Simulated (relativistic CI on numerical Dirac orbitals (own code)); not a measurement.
**Mt+: sensitivity of the levels to the model**

Base calculation: Dirac-Coulomb-Breit CI, orbitals from a KLI potential per configuration, QED by a radiative potential, valence Slater integrals scaled by 0.85, P86 correlation energy added to each configuration.

CI space (outside the closed core [Rn] 5f14): 6d6.7s2, 6d7.7s, 6d8, 6d6.7s.7p, 6d7.7p, 6d5.7s2.7p, 6d6.7s.7d, 6d5.7s2.6f, 6d7.7d, 6d7.6f, 6d6.7s.8s, 6d5.7s2.8s, 6d7.8s, 6d5.7s2.8p, 6d6.7s.8p, 6d5.7s2.7d, 6d5.7s2.9s, 6d5.7s2.8d, 6d6.7s.6f, 6d5.7s2.9p, 6d6.7s.9s, 6d5.7s2.7f, 6d6.7s.9p, 6d5.7s2.10p, 6d5.7s2.8f, 6d6.7s.7f. Double excitations out of closed p, d and f shells are left out; levels of such configurations are missing from the list, as are those of other unlisted configurations, and high levels can miss mixing partners.

The lowest level and the first level of each name with at least 55 % of one term (blank where a level has no safe partner in the second run):

| Level | Base (cm⁻¹) | Shift (cm⁻¹) |
| --- | --- | --- |
| 6d6.7s2 5D_4 | 0.0 | 0.0 |
| 6d7.7s 5F_5 | 8032.1 | +397.5 |
| 6d6.7s2 5D_3 | 10418.6 | +248.8 |
| 6d7.7s 5F_4 | 16185.6 | -133.1 |
| 6d6.7s2 3H_6 | 20224.6 | -951.6 |
| 6d7.7s 3H_6 | 35731.8 | -1477.5 |
| 6d7.7s 3P_0 | 37999.1 | -1388.1 |
| 6d7.7s 3H_5 | 41743.5 | -1969.9 |

For a near-neutral ion this model can misplace configurations by up to about 10,000 cm⁻¹ (more where the count of f electrons changes) and terms by 10 to 25 % of their spread. Rates follow the energies as ν³ (E1, M1) or ν⁵ (E2), so they and the lifetimes can be off by large factors. The fine structure of a lone outer electron comes out too small, for d and f at times inverted, and misplaced configurations move strength between like terms.

(1) One thing was changed in a second run, which moved the levels as shown. Which?
A. valence Slater integrals scaled by 0.75
B. Breit term removed
C. configuration mixing switched off
D. Slater integrals left unscaled
E. QED terms removed

Results:

(1) A. Valence Slater integrals scaled by 0.75. Scaling acts on the splittings between terms and on the mixing, and leaves the fine structure of pure LS terms nearly alone; in jj coupling it moves the levels of one term differently.

LS names give the leading component of a level, which can be under half, so a name can repeat, a term be missing and a line seem to break the LS rules.

Of two timed runs behind this, the shorter took 7.2 s of wall time and the longer 7.3 s, on one thread of Intel Xeon 6975P-C (Granite Rapids). The hosts were shared, so the times are rough.
